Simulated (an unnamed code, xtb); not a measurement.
**Ranking isomers of C4H3ClNP**

5 gas-phase structures of C4H3ClNP, from a drawn sample of its isomers (lower ones may exist). Each was relaxed with GFN2-xTB:

A. `ClC1=PC=NC=C1`, a singlet
B. `ClC1=NC=PC=C1`, a singlet
C. `ClC1=NC=CC=P1`, a singlet
D. `ClC1=NC=CP=C1`, a singlet
E. `ClC1=PC=CN=C1`, a singlet

**Question.** Estimate their order in r2SCAN-D4/def2-SVP energy at these geometries, lowest first.

**Answer.** Calculated order at r2SCAN-D4/def2-SVP: D (0.000), C (0.067), B (0.086), E (0.179), A (0.217) eV. Less than 1 kcal/mol parts C and B; E and A, so the order within those pairs means little.

Energies above the lowest of each column, in eV; the last columns are at PBE0-D3(BJ)/def2-SVP geometries:

```json
{"structure": "D", "GFN2-xTB": "0.000", "HF/STO-3G": "0.000", "r2SCAN-D4/def2-SVP": "0.000", "PBE0-D3(BJ)/def2-SVP": "0.000", "CCSD(T)/def2-SVP + ΔMP2/def2-TZVPP": "0.000"}
{"structure": "C", "GFN2-xTB": "0.083", "HF/STO-3G": "0.031", "r2SCAN-D4/def2-SVP": "0.067", "PBE0-D3(BJ)/def2-SVP": "0.084", "CCSD(T)/def2-SVP + ΔMP2/def2-TZVPP": "0.098"}
{"structure": "B", "GFN2-xTB": "0.074", "HF/STO-3G": "0.094", "r2SCAN-D4/def2-SVP": "0.086", "PBE0-D3(BJ)/def2-SVP": "0.095", "CCSD(T)/def2-SVP + ΔMP2/def2-TZVPP": "0.109"}
{"structure": "E", "GFN2-xTB": "0.137", "HF/STO-3G": "0.077", "r2SCAN-D4/def2-SVP": "0.179", "PBE0-D3(BJ)/def2-SVP": "0.171", "CCSD(T)/def2-SVP + ΔMP2/def2-TZVPP": "0.141"}
{"structure": "A", "GFN2-xTB": "0.127", "HF/STO-3G": "0.120", "r2SCAN-D4/def2-SVP": "0.217", "PBE0-D3(BJ)/def2-SVP": "0.216", "CCSD(T)/def2-SVP + ΔMP2/def2-TZVPP": "0.190"}
```

Every level run on D puts it lowest or level with the lowest. ΔMP2 is the change of the MP2 energy from the smaller to the larger basis.

Over these structures GFN2-xTB departs from r2SCAN-D4/def2-SVP by 0.032 eV on average once a common shift is removed. The r2SCAN-D4/def2-SVP energy: about 3.6 s on a shared host (unnamed code).

Hardware for the timed runs behind this: 2 threads of Intel Xeon at 2.7 GHz. The machines were shared, and the unnamed code was a development build.
